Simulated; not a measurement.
`B[SiH2]CCl` and `ClC[SiH2][GaH2]` differ in one atom or group.

PBE0-D4/def2-TZVP geometries, multiplicity 1. Each molecule was computed in one conformer, which needn't be the lowest.

Scalar relativity is left out up to krypton.

```tsv
property	`B[SiH2]CCl`
size of the dipole moment (ωB97M-V/def2-TZVPP) / D	2.18
ideal-gas entropy at 298 K and 1 bar (rigid rotor, harmonic PBE0-D4/def2-TZVP) / J/(mol·K)	324
HOMO–LUMO gap (ωB97M-V/def2-TZVPP) / eV	10.82
HOMO energy (ωB97M-V/def2-TZVPP) / eV	-9.92
size of the dipole moment (B3LYP/def2-TZVPP) / D	2.19
LUMO energy (ωB97M-V/def2-TZVPP) / eV	0.90
```

Give the same properties after the change, and the shifts. (Best estimate.)

The calculation gave: 
| property | `ClC[SiH2][GaH2]` | shift |
| --- | --- | --- |
| size of the dipole moment (ωB97M-V/def2-TZVPP) / D | 1.86 | -0.32 |
| ideal-gas entropy at 298 K and 1 bar (rigid rotor, harmonic PBE0-D4/def2-TZVP) / J/(mol·K) | 358 | 34 |
| HOMO–LUMO gap (ωB97M-V/def2-TZVPP) / eV | 9.82 | -1.00 |
| HOMO energy (ωB97M-V/def2-TZVPP) / eV | -9.34 | 0.58 |
| size of the dipole moment (B3LYP/def2-TZVPP) / D | 1.90 | -0.29 |
| LUMO energy (ωB97M-V/def2-TZVPP) / eV | 0.48 | -0.42 |

With PBE0 the HOMO rises by 0.44 eV and the LUMO falls by 0.26 eV, so the gap narrows by about 0.70 eV. PBE moves the HOMO by 0.31 eV and ωB97M-V by 0.58 eV. Dipoles are sizes alone; their direction can turn. Modes under 60 cm⁻¹, often nearly free rotors, make the harmonic entropy too high.

B3LYP here is the variant with VWN-RPA as its local correlation; programs differ in this.

Positive LUMOs are unbound, so they and the gaps depend on the basis.

Wall times of runs on species here (10 atoms): PBE0-D4/def2-TZVPP single point (2 runs), 2 to 4.1 s each; B97M-V/def2-TZVPP single point (2 runs), 4.2 to 15 s each; wB97M-V/def2-TZVPP single point (2 runs), 6 to 17 s each; PBE0-D4/def2-TZVP relaxation (2 runs), 47 to 49 s each; PBE0-D4/def2-TZVP vibrational analysis (2 runs), 79 s to 2.9 min each. They ran on 2 to 4 threads of Arm Neoverse V2 or Intel Xeon 6975P-C. The hosts were shared, and the program was a development build.
